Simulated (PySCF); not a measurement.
PySCF input file for C2H6N2OSi, SMILES O1C[Si@H](N=C1)N, PBE/def2-TZVP. The structure is a stationary point at B3LYP-D3(BJ)/def2-SVP. The structure was generated by enumeration; whether it is a known compound was not checked. One conformer was computed; it need not be the lowest.

```python
import numpy as np
from pyscf import gto, scf, dft, lo
from pyscf.data import radii
from pyscf.prop.polarizability import rks as pol

mol = gto.M(
    atom='''
    N     2.12738745    0.20087454    0.64649273
    Si    0.72919328    0.39474160   -0.33926941
    C    -0.82282820    0.95712471    0.64309426
    O    -1.77509595   -0.11168765    0.41613854
    C    -1.26754541   -1.07880798   -0.39352425
    N    -0.10166780   -1.06568338   -0.89637692
    H     2.11859785   -0.43351443    1.44003493
    H     3.04949944    0.23653033    0.22311579
    H     1.13789155    1.27548682   -1.46267213
    H    -1.27563628    1.89653167    0.28861155
    H    -0.66165455    1.04930552    1.72935271
    H    -2.01443216   -1.87345952   -0.54601012
    ''',
    basis='def2-TZVP',
    charge=0,
    spin=0,
    max_memory=1600,
    verbose=4,
)
mf = dft.RKS(mol, xc='pbe').density_fit(auxbasis='def2-universal-jkfit')
mf.grids.level = 3
mf.conv_tol = 1e-10
mf.max_cycle = 100
mf.kernel()
mf.analyze()

# [left out here: the lines that compute and print the populations, bond orders and multipoles]
```

Output:

```
PySCF version 2.14.0

[INPUT] verbose = 4
[INPUT] num. atoms = 12
[INPUT] num. electrons = 54
[INPUT] charge = 0
[INPUT] spin (= nelec alpha-beta = 2S) = 0
[INPUT] symmetry False subgroup None
[INPUT] Mole.unit = angstrom
[INPUT] Symbol           X                Y                Z      unit          X                Y                Z       unit  Magmom
[INPUT]  1 N      2.127387450000   0.200874540000   0.646492730000 AA    4.020179641337   0.379597865998   1.221694201222 Bohr   0.0
[INPUT]  2 Si     0.729193280000   0.394741600000  -0.339269410000 AA    1.377975591073   0.745953513973  -0.641126267343 Bohr   0.0
[INPUT]  3 C     -0.822828200000   0.957124710000   0.643094260000 AA   -1.554919945569   1.808703568954   1.215272023680 Bohr   0.0
[INPUT]  4 O     -1.775095950000  -0.111687650000   0.416138540000 AA   -3.354445190325  -0.211059069996   0.786387870476 Bohr   0.0
[INPUT]  5 C     -1.267545410000  -1.078807980000  -0.393524250000 AA   -2.395313675350  -2.038651623195  -0.743653055875 Bohr   0.0
[INPUT]  6 N     -0.101667800000  -1.065683380000  -0.896376920000 AA   -0.192124297687  -2.013849723701  -1.693906883181 Bohr   0.0
[INPUT]  7 H      2.118597850000  -0.433514430000   1.440034930000 AA    4.003569704592  -0.819223543747   2.721271627507 Bohr   0.0
[INPUT]  8 H      3.049499440000   0.236530330000   0.223115790000 AA    5.762718758615   0.446977543853   0.421627737166 Bohr   0.0
[INPUT]  9 H      1.137891550000   1.275486820000  -1.462672130000 AA    2.150303388957   2.410320765292  -2.764049735734 Bohr   0.0
[INPUT] 10 H     -1.275636280000   1.896531670000   0.288611550000 AA   -2.410603203759   3.583925442864   0.545396785886 Bohr   0.0
[INPUT] 11 H     -0.661654550000   1.049305520000   1.729352710000 AA   -1.250345888572   1.982900053794   3.268002994674 Bohr   0.0
[INPUT] 12 H     -2.014432160000  -1.873459520000  -0.546010120000 AA   -3.806725078916  -3.540325398259  -1.031809588041 Bohr   0.0

nuclear repulsion = 301.834037049682
number of shells = 92
number of NR pGTOs = 341
number of NR cGTOs = 228
basis = def2-TZVP
ecp = {}


[settings echo left out]
init E= -554.316679544251
  HOMO = -0.30889666711468  LUMO = -0.0900381281985005  gap/eV = 5.95544
cycle= 1 E= -553.59722883205  delta_E= 0.719  |g|= 0.847  |ddm|= 2.72
  HOMO = -0.104555520140138  LUMO = 0.00511609632104523  gap/eV = 2.98432
cycle= 2 E= -553.192785541086  delta_E= 0.404  |g|= 1.61  |ddm|= 2.28
  HOMO = -0.219250207434203  LUMO = -0.0292909499049053  gap/eV = 5.16905
cycle= 3 E= -553.734641300996  delta_E= -0.542  |g|= 0.178  |ddm|= 1.76
  HOMO = -0.217503206728624  LUMO = -0.041378458035453  gap/eV = 4.79260
cycle= 4 E= -553.73819951594  delta_E= -0.00356  |g|= 0.136  |ddm|= 0.192
  HOMO = -0.221411443518014  LUMO = -0.0402339500583009  gap/eV = 4.93009
cycle= 5 E= -553.74181566276  delta_E= -0.00362  |g|= 0.0539  |ddm|= 0.109
  HOMO = -0.218220635797285  LUMO = -0.0376164694777478  gap/eV = 4.91449
cycle= 6 E= -553.74237848007  delta_E= -0.000563  |g|= 0.011  |ddm|= 0.0389
  HOMO = -0.218777337543747  LUMO = -0.0381423821324146  gap/eV = 4.91533
cycle= 7 E= -553.742405474369  delta_E= -2.7e-05  |g|= 0.00229  |ddm|= 0.009
  HOMO = -0.21876111063771  LUMO = -0.0381557289550867  gap/eV = 4.91452
cycle= 8 E= -553.742406316779  delta_E= -8.42e-07  |g|= 0.00109  |ddm|= 0.00214
  HOMO = -0.218742286381699  LUMO = -0.0381096924657344  gap/eV = 4.91526
cycle= 9 E= -553.742406567041  delta_E= -2.5e-07  |g|= 0.000244  |ddm|= 0.000959
  HOMO = -0.218750448991115  LUMO = -0.0381228582494986  gap/eV = 4.91513
cycle= 10 E= -553.742406580654  delta_E= -1.36e-08  |g|= 4.97e-05  |ddm|= 0.000234
  HOMO = -0.218749539117341  LUMO = -0.038121574786698  gap/eV = 4.91514
cycle= 11 E= -553.742406581239  delta_E= -5.84e-10  |g|= 1.13e-05  |ddm|= 4.93e-05
  HOMO = -0.218749427864971  LUMO = -0.0381219200286861  gap/eV = 4.91512
cycle= 12 E= -553.742406581265  delta_E= -2.59e-11  |g|= 3.05e-06  |ddm|= 8.87e-06
  HOMO = -0.218749463987178  LUMO = -0.0381214697760928  gap/eV = 4.91514
Extra cycle  E= -553.742406581261  delta_E= 3.75e-12  |g|= 5.66e-06  |ddm|= 5.51e-06
converged SCF energy = -553.742406581261
**** SCF Summaries ****
Total Energy =                        -553.742406581260752
Nuclear Repulsion Energy =             301.834037049681683
One-electron Energy =                -1360.475215482566682
Two-electron Energy =                  504.898771851624247
Two-electron Coulomb Energy =          560.930964565224485
DFT Exchange-Correlation Energy =      -56.032192713600210
HOMO-LUMO gap [eV] =                     4.915138076496173
**** MO energy ****
MO #1   energy= -65.4080629391337  occ= 2
MO #2   energy= -18.7935875249442  occ= 2
MO #3   energy= -13.9724408309751  occ= 2
MO #4   energy= -13.9496114888208  occ= 2
MO #5   energy= -9.97110737680575  occ= 2
MO #6   energy= -9.92508400721072  occ= 2
MO #7   energy= -5.05272887347193  occ= 2
MO #8   energy= -3.46360440637609  occ= 2
MO #9   energy= -3.46294509745249  occ= 2
[...]
pop of  1 Si 4f+2         0.00077
pop of  1 Si 4f+3         0.00063
pop of  2 C 1s            1.99986
pop of  2 C 2s            1.07836
pop of  2 C 3s            0.00309
pop of  2 C 4s            0.00203
pop of  2 C 5s            0.00022
pop of  2 C 2px           1.07108
pop of  2 C 2py           0.94589
pop of  2 C 2pz           1.16407
pop of  2 C 3px           0.00445
pop of  2 C 3py           0.00371
pop of  2 C 3pz           0.00284
pop of  2 C 4px           0.00104
pop of  2 C 4py           0.00045
pop of  2 C 4pz           0.00044
pop of  2 C 3dxy          0.00188
pop of  2 C 3dyz          0.00208
pop of  2 C 3dz^2         0.00118
pop of  2 C 3dxz          0.00195
pop of  2 C 3dx2-y2       0.00207
pop of  2 C 4dxy          0.00047
pop of  2 C 4dyz          0.00030
pop of  2 C 4dz^2         0.00046
pop of  2 C 4dxz          0.00032
pop of  2 C 4dx2-y2       0.00030
pop of  2 C 4f-3          0.00018
pop of  2 C 4f-2          0.00014
pop of  2 C 4f-1          0.00010
pop of  2 C 4f+0          0.00082
pop of  2 C 4f+1          0.00021
pop of  2 C 4f+2          0.00012
pop of  2 C 4f+3          0.00050
pop of  3 O 1s            1.99993
pop of  3 O 2s            1.63548
pop of  3 O 3s            0.00486
pop of  3 O 4s            0.00073
pop of  3 O 5s            0.00007
pop of  3 O 2px           1.63980
pop of  3 O 2py           1.36446
pop of  3 O 2pz           1.63940
pop of  3 O 3px           0.00321
pop of  3 O 3py           0.00531
pop of  3 O 3pz           0.00376
pop of  3 O 4px           0.00017
pop of  3 O 4py           0.00020
pop of  3 O 4pz           0.00025
pop of  3 O 3dxy          0.00277
pop of  3 O 3dyz          0.00165
pop of  3 O 3dz^2         0.00177
pop of  3 O 3dxz          0.00231
pop of  3 O 3dx2-y2       0.00115
pop of  3 O 4dxy          0.00013
pop of  3 O 4dyz          0.00015
pop of  3 O 4dz^2         0.00011
pop of  3 O 4dxz          0.00019
pop of  3 O 4dx2-y2       0.00008
pop of  3 O 4f-3          0.00005
pop of  3 O 4f-2          0.00019
pop of  3 O 4f-1          0.00022
pop of  3 O 4f+0          0.00009
pop of  3 O 4f+1          0.00002
pop of  3 O 4f+2          0.00013
pop of  3 O 4f+3          0.00015
pop of  4 C 1s            1.99986
pop of  4 C 2s            0.95529
pop of  4 C 3s            0.00617
pop of  4 C 4s            0.00125
pop of  4 C 5s            0.00020
pop of  4 C 2px           0.98550
pop of  4 C 2py           0.93373
pop of  4 C 2pz           0.87352
pop of  4 C 3px           0.01051
pop of  4 C 3py           0.00631
pop of  4 C 3pz           0.00686
pop of  4 C 4px           0.00147
pop of  4 C 4py           0.00053
pop of  4 C 4pz           0.00048
pop of  4 C 3dxy          0.00456
pop of  4 C 3dyz          0.00228
pop of  4 C 3dz^2         0.00406
pop of  4 C 3dxz          0.00251
pop of  4 C 3dx2-y2       0.00273
pop of  4 C 4dxy          0.00037
pop of  4 C 4dyz          0.00014
pop of  4 C 4dz^2         0.00009
pop of  4 C 4dxz          0.00042
pop of  4 C 4dx2-y2       0.00019
pop of  4 C 4f-3          0.00035
pop of  4 C 4f-2          0.00047
pop of  4 C 4f-1          0.00041
pop of  4 C 4f+0          0.00039
pop of  4 C 4f+1          0.00042
pop of  4 C 4f+2          0.00065
pop of  4 C 4f+3          0.00054
pop of  5 N 1s            1.99989
pop of  5 N 2s            1.45789
pop of  5 N 3s            0.00792
pop of  5 N 4s            0.00209
pop of  5 N 5s            0.00018
pop of  5 N 2px           1.24597
pop of  5 N 2py           1.44143
pop of  5 N 2pz           1.34433
pop of  5 N 3px           0.00396
pop of  5 N 3py           0.00814
pop of  5 N 3pz           0.00623
pop of  5 N 4px           0.00057
pop of  5 N 4py           0.00098
pop of  5 N 4pz           0.00055
pop of  5 N 3dxy          0.00214
pop of  5 N 3dyz          0.00315
pop of  5 N 3dz^2         0.00264
pop of  5 N 3dxz          0.00264
pop of  5 N 3dx2-y2       0.00300
pop of  5 N 4dxy          0.00036
pop of  5 N 4dyz          0.00039
pop of  5 N 4dz^2         0.00022
pop of  5 N 4dxz          0.00019
pop of  5 N 4dx2-y2       0.00025
pop of  5 N 4f-3          0.00012
pop of  5 N 4f-2          0.00011
pop of  5 N 4f-1          0.00007
pop of  5 N 4f+0          0.00026
pop of  5 N 4f+1          0.00013
pop of  5 N 4f+2          0.00018
pop of  5 N 4f+3          0.00053
pop of  6 H 1s            0.75137
pop of  6 H 2s            0.00521
pop of  6 H 3s            0.00399
pop of  6 H 2px           0.00014
pop of  6 H 2py           0.00135
pop of  6 H 2pz           0.00078
pop of  7 H 1s            0.74506
pop of  7 H 2s            0.00517
pop of  7 H 3s            0.00403
pop of  7 H 2px           0.00049
pop of  7 H 2py           0.00125
pop of  7 H 2pz           0.00059
pop of  8 H 1s            1.09776
pop of  8 H 2s            0.00337
pop of  8 H 3s            0.00086
pop of  8 H 2px           0.00035
pop of  8 H 2py           0.00125
pop of  8 H 2pz           0.00234
pop of  9 H 1s            0.85551
pop of  9 H 2s            0.00435
pop of  9 H 3s            0.00272
pop of  9 H 2px           0.00034
pop of  9 H 2py           0.00047
pop of  9 H 2pz           0.00018
pop of  10 H 1s           0.85917
pop of  10 H 2s           0.00433
pop of  10 H 3s           0.00270
pop of  10 H 2px          0.00025
pop of  10 H 2py          0.00011
pop of  10 H 2pz          0.00064
pop of  11 H 1s           0.86192
pop of  11 H 2s           0.00670
pop of  11 H 3s           0.00347
pop of  11 H 2px          0.00049
pop of  11 H 2py          0.00074
pop of  11 H 2pz          0.00019
 [note: PySCF takes these on meta-Lowdin orbitals]
 ** Mulliken atomic charges  **
charge of    0N =     -0.71319
charge of    1Si =      0.88096
charge of    2C =     -0.29056
charge of    3O =     -0.30880
charge of    4C =      0.19776
charge of    5N =     -0.53652
charge of    6H =      0.23717
charge of    7H =      0.24341
charge of    8H =     -0.10595
charge of    9H =      0.13643
charge of   10H =      0.13280
charge of   11H =      0.12649
Dipole moment(X, Y, Z, Debye):  0.86509,  0.67840,  1.34373
Mulliken charges [-0.5803  0.3968 -0.2018 -0.1806  0.0656 -0.2834  0.2291  0.2338 -0.0348
  0.1224  0.1176  0.1158] spin [0. 0. 0. 0. 0. 0. 0. 0. 0. 0. 0. 0.]
lowdin charges [-0.2425  0.134  -0.3912  0.2357 -0.3913 -0.0246  0.1585  0.1606 -0.0283
  0.1304  0.1293  0.1295] spin [0. 0. 0. 0. 0. 0. 0. 0. 0. 0. 0. 0.]
meta_lowdin charges [-0.7132  0.881  -0.2906 -0.3088  0.1978 -0.5365  0.2372  0.2434 -0.1059
  0.1364  0.1328  0.1265] spin [0. 0. 0. 0. 0. 0. 0. 0. 0. 0. 0. 0.]
IAO charges [-0.8361  1.0685 -0.3907 -0.3181  0.1916 -0.6136  0.27    0.2765 -0.1335
  0.1663  0.1625  0.1565] spin [0. 0. 0. 0. 0. 0. 0. 0. 0. 0. 0. 0.]
bond order N1-Si2: Mayer 1.217, Wiberg (Lowdin) 1.560
bond order Si2-C3: Mayer 0.952, Wiberg (Lowdin) 1.039
bond order Si2-O4: Mayer 0.020, Wiberg (Lowdin) 0.137
bond order C3-O4: Mayer 0.944, Wiberg (Lowdin) 1.358
bond order Si2-C5: Mayer 0.094, Wiberg (Lowdin) 0.361
bond order C3-C5: Mayer 0.011, Wiberg (Lowdin) 0.228
bond order O4-C5: Mayer 1.176, Wiberg (Lowdin) 1.697
bond order Si2-N6: Mayer 1.101, Wiberg (Lowdin) 1.244
bond order C3-N6: Mayer -0.003, Wiberg (Lowdin) 0.119
bond order O4-N6: Mayer 0.078, Wiberg (Lowdin) 0.211
bond order C5-N6: Mayer 1.896, Wiberg (Lowdin) 2.307
bond order N1-H7: Mayer 0.914, Wiberg (Lowdin) 0.952
bond order N1-H8: Mayer 0.918, Wiberg (Lowdin) 0.950
bond order Si2-H8: Mayer 0.023, Wiberg (Lowdin) 0.101
bond order Si2-H9: Mayer 0.927, Wiberg (Lowdin) 0.893
bond order C3-H10: Mayer 0.939, Wiberg (Lowdin) 0.889
bond order C3-H11: Mayer 0.936, Wiberg (Lowdin) 0.889
bond order C5-H12: Mayer 0.936, Wiberg (Lowdin) 0.867
dipole / D [0.8651 0.6784 1.3437] traceless quadrupole (Buckingham) / D A [[ 4.6687  0.0183  3.0506]
 [ 0.0183 -2.0752 -4.0212]
 [ 3.0506 -4.0212 -2.5934]]
ESP charges [-1.2147  0.9282 -0.2037 -0.3337  0.4841 -0.7176  0.4625  0.4474 -0.1412
  0.0962  0.137   0.0555]
Isotropic polarizability 64.817103804
Polarizability anisotropy 15.6674119683
 [note: both in bohr^3. PySCF takes this anisotropy from the diagonal elements alone; the off-diagonal ones are not zero in this frame (xy 4.71, xz -2.32, yz 4.55), so the rotationally invariant anisotropy is larger]
```

Self-consistency was reached.
